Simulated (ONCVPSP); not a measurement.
# Building the ONCV potential for C (Z = 6) (PBE, scalar-relativistic).

| Property | Result |
| --- | --- |
| Element | C (Z = 6) |
| Generator | ONCVPSP 4.0.1 |
| Type | optimised norm-conserving Vanderbilt (ONCV) |
| Functional | PBE |
| Relativity | scalar-relativistic |
| Frozen core | [He] |
| Valence charge | 4 |
| Reference configuration | 2s2 2p2 |
| Partial waves | 2s: rc 1.15 bohr, ncon 4, nbas 7, qcut 7.4 1/bohr, 2 projectors, debl 1.2 Ha; 2p: rc 3.10 bohr, ncon 3, nbas 7, qcut 3.7 1/bohr, 2 projectors, debl 3.2 Ha; d scattering state at 0.19 Ha: rc 2.55 bohr, ncon 5, nbas 8, qcut 3.1 1/bohr, 2 projectors, debl 2.4 Ha |
| Local potential | polynomial inside 0.95 bohr (lpopt 5, dvloc0 4 Ha) |
| Core correction | Teter function, fcfact 2.75, rcfact 1.55 |

Q: Estimate the cutoffs (Ha) at which the residual kinetic energy of the hardest occupied pseudo-wave falls to 1 and 0.1 mHa per electron.

A: 20 Ha and 26 Ha.

Q: Does the potential have ghost states?

A: No bound ghost flagged; no localised positive-energy state flagged.

Q: Which valence shell sets the plane-wave cutoff?

A: 2s: 20 Ha for 1 mHa per electron, against 5 Ha for 2p.

Q: Tests: 2s2 2p1; 2s2 2p0; 2s1 2p0; 2s0 2p4. Which has the largest error in its energy relative to the reference configuration, and how large is it?

A: 2s1 2p0, with +3946 meV (all-electron minus pseudo) on +83.21 eV.

The ONCVPSP run behind this took 3.4 s of wall time on one thread (processor not recorded).
